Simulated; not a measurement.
Consider the redistribution: `[OH][Mo]([OH])([OH])([F])([F])[F]` + `C[O][Al]([Cl])[Cl]` → `[OH][Mo]([OH])([F])([F])([F])[Cl]` + `C[O][Al]([OH])[Cl]`.

Calculated with an electronic-structure code (gas phase, PBE0-D4/def2-TZVP geometries, no zero-point term in ΔE). CBS: MP2 limit from def2 TZ/QZ plus the TZ coupled-cluster correction, frozen cores. DFT in def2-TZVPP. def2 core potentials past Kr. For Mo outer-core shells are correlated without core-valence functions, which leaves a few kJ/mol of doubt a bond. One conformer a species, not always the lowest.

`[OH][Mo]([OH])([OH])([F])([F])[F]`:

```xyz
10

O     0.455   -1.518   -0.745
Mo   -0.037    0.149   -0.115
O    -1.274   -0.563    1.061
O     1.301    0.160    1.161
F     1.163    1.234   -1.045
F    -1.043    0.188   -1.686
F    -0.914    1.745    0.296
H     0.028   -1.922   -1.508
H    -1.850   -0.006    1.596
H     2.171    0.533    0.985
```

`C[O][Al]([Cl])[Cl]`:

Cartesian coordinates in Å:
```
C 0.800 -0.940 -0.520
O 0.467 0.028 0.438
Al -0.802 1.075 0.692
Cl -2.413 1.135 -0.622
Cl -0.760 2.326 2.341
H 0.038 -1.034 -1.301
H 0.919 -1.913 -0.034
H 1.750 -0.676 -0.994
```

`[OH][Mo]([OH])([F])([F])([F])[Cl]`:

Cartesian coordinates in Å:
```
O -0.916 -0.270 -1.366
Mo 0.237 -0.092 0.072
O -1.103 -0.119 1.320
F 0.051 1.751 0.183
F 0.417 -1.912 0.190
F 1.466 0.227 -1.294
Cl 2.040 0.048 1.468
H -0.588 -0.242 -2.273
H -1.604 0.610 1.701
```

`C[O][Al]([OH])[Cl]`:

Z-matrix (Å, degrees):
```
C
O 1 1.399
H 1 1.094 2 109.8
H 1 1.096 2 112.5 3 120.6
H 1 1.094 2 109.8 3 -118.7
Al 2 1.667 1 135.7 3 -120.3
Cl 6 2.092 2 120.2 1 -0.1
O 6 1.681 2 118.8 1 179.9
H 8 0.956 6 122.4 2 -179.9
```

| species | r2SCAN energy (Eh) |
| --- | --- |
| `[OH][Mo]([OH])([OH])([F])([F])[F]` | -595.50765 |
| `C[O][Al]([Cl])[Cl]` | -1278.09362 |
| `[OH][Mo]([OH])([F])([F])([F])[Cl]` | -979.86684 |
| `C[O][Al]([OH])[Cl]` | -893.72161 |

Work out ΔE.

ΔE = (-979.86684) + (-893.72161) − (-595.50765) − (-1278.09362) = 0.01282 Eh = +33.7 kJ/mol. CCSD(T)/CBS gives +36.9 kJ/mol.

Largest T1 diagnostic among the species: 0.025, so the coupled-cluster value is less sure than usual.

In def2-TZVPP, CCSD(T) changes the Hartree–Fock value by −14.0 kJ/mol (the triples alone add −5.6 kJ/mol) and MP2 changes it by −23.2 kJ/mol. From PBE to PBE0 (25 % exact exchange), in def2-TZVPP and without D4, ΔE moves by +5.6 kJ/mol.

Wall times of runs on species here (8 to 10 atoms): PBE0-D4/def2-TZVPP single point (4 runs), 2 to 11 s each on 2 to 4 threads, plus one NVIDIA H100 GPU for 2 of the runs; PBE0-D4/def2-TZVP relaxation (4 runs), 20 s to 4.3 min each on 2 to 4 threads, plus one NVIDIA H100 GPU for 2 of the runs; CCSD(T)/def2-TZVPP single point (4 runs), 26 to 82 s each on 2 to 4 threads, plus one NVIDIA H100 GPU for 2 of the runs; PBE0-D4/def2-TZVP vibrational analysis (2 runs), 86 s to 1.8 min each on 4 threads. They ran on various AMD EPYC, Arm Neoverse and Intel Xeon processors. The hosts and some GPUs were shared with other jobs. The program was a development build.
